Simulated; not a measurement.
Someone meant to run SVWN5/3-21G on F5OSi2, charge +1, singlet, at a GFN2-xTB geometry (a state made from the parent by changing its charge).

Here is a job for the program.
Input:
```yaml
crystal:
  atoms:
    - {symbol: F, position_ang: [2.52606078, -1.37086300, 0.02894850]}
    - {symbol: Si, position_ang: [1.70176442, -0.09884788, -0.25710562]}
    - {symbol: F, position_ang: [2.52661788, 1.08525068, -0.80212720]}
    - {symbol: O, position_ang: [0.18977951, -0.01893190, -0.02059400]}
    - {symbol: Si, position_ang: [-1.49023487, 0.08533980, 0.22694552]}
    - {symbol: F, position_ang: [-1.61934745, 1.12209187, 1.37565605]}
    - {symbol: F, position_ang: [-1.90269883, -1.36080255, 0.61210987]}
    - {symbol: F, position_ang: [-2.02837124, 0.56216390, -1.14936577]}
basis:
  gaussian:
    orbitals: 3-21G.json
hamiltonian:
  xc: {name: SVWN5}
total_charge: 1
```
The basis file holds 3-21G in the JSON format of the Basis Set Exchange.

The log (banner, timings and long lists left out):

```
Error: YAML parse error: error: line 2 column 3: crystal: missing field `lattice` (a structure is typed as `lattice` and `atoms`, a molecule's as `atoms` in Å alone, or read from a run's directory, `checkpoint`)
 --> <input>:2:3
  |
1 | crystal:
2 |   atoms:
  |   ^ crystal: missing field `lattice` (a structure is typed as `lattice` and `atoms`, a molecule's as `atoms` in Å alone, or read from a run's directory, `checkpoint`)
3 |     - {symbol: F, position_ang: [2.52606078, -1.37086300, 0.0289485…
4 |     - {symbol: Si, position_ang: [1.70176442, -0.09884788, -0.25710…
  |
```

Find the mistake and give the fix.

periodic was left out. The program stops before any SCF cycle: `Error: YAML parse error: error: line 2 column 3: crystal: missing field 'lattice' (a structure is typed as 'lattice' and 'atoms', a molecule's as 'atoms' in Å alone, or read from a run's directory, 'checkpoint')`. Mend: periodic: [false, false, false].
```diff
 crystal:
+  periodic: [false, false, false]
   atoms:
```
The mended run converges to -1141.26706 Eh.
